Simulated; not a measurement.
Values are calculated unless marked as measured or tabulated.
Species: the mendelevium ion Md66+. Configuration: [Ar] 3d10 4s2 4p5.

Level of theory: scalar-relativistic Kohn-Sham, SCAN, spin-polarised, spherical densities, finite nucleus; open shells are filled with parallel spins first (spin-orbit coupling, left out, can overturn this in heavy ions); meta-GGA in the generalised Kohn-Sham scheme; Fermi nuclear charge, rms radius 5.89 fm (estimated from 0.836 A^(1/3) + 0.57 fm) (a radial shooting solver on a logarithmic mesh with Libxc functionals).

Energy parts (hartree):
total: -31795.6929
kinetic: 39892.5956
electron-nucleus: -76353.9302
Hartree: 5056.7433
exchange-correlation: -391.1016

Orbitals (lengths in bohr, moments of r in powers of bohr; r(90%) holds 90 % of the orbital's charge):
orbital	occ.	eigenvalue (hartree)	<r^2>	r(90%)
1s up	1	-5532.541	0.0001987	0.0221
1s down	1	-5532.479	0.0001987	0.0221
2s up	1	-1198.050	0.002921	0.0776
2s down	1	-1198.006	0.002921	0.0776
2p up	3	-988.8701	0.002763	0.0778
2p down	3	-988.8071	0.002763	0.0778
3s up	1	-418.5311	0.01826	0.185
3s down	1	-418.4816	0.01826	0.185
3p up	3	-360.7224	0.02016	0.197
3p down	3	-360.6656	0.02016	0.197
3d up	5	-319.3058	0.01674	0.184
3d down	5	-319.2359	0.01674	0.184
4s up	1	-201.7608	0.07128	0.356
4s down	1	-201.4548	0.07128	0.356
4p up	3	-180.3520	0.08035	0.380
4p down	2	-180.0465	0.08038	0.380

The highest occupied level is 4p down at -4899.3 eV. The electron density at the nucleus is 1.496e+07 e/bohr^3 (large components only). The density falls to 0.001 e/bohr^3 at r = 0.70 bohr. For comparison, the ionisation energy in NIST's Atomic Spectra Database is 4800 eV (theoretical). In exact Kohn-Sham theory the highest level is minus the ionisation energy, but local and semilocal functionals leave it too shallow, through self-interaction and a potential that decays too fast; potentials with the right tail come closer. Summed over all electrons, <r^2> = 0.8921 bohr^2, which gives a Langevin (diamagnetic) susceptibility term of -0.707 x 10^-6 cm^3/mol. The spin density at the nucleus is 54.5 e/bohr^3 (1s -64.3, 2s 47.5, 3s 129.2, 4s -57.8). Spin moment in Bohr magnetons: 1.

Time and hardware: the calculation behind this took 0.18 s of wall time on one thread (processor not recorded).
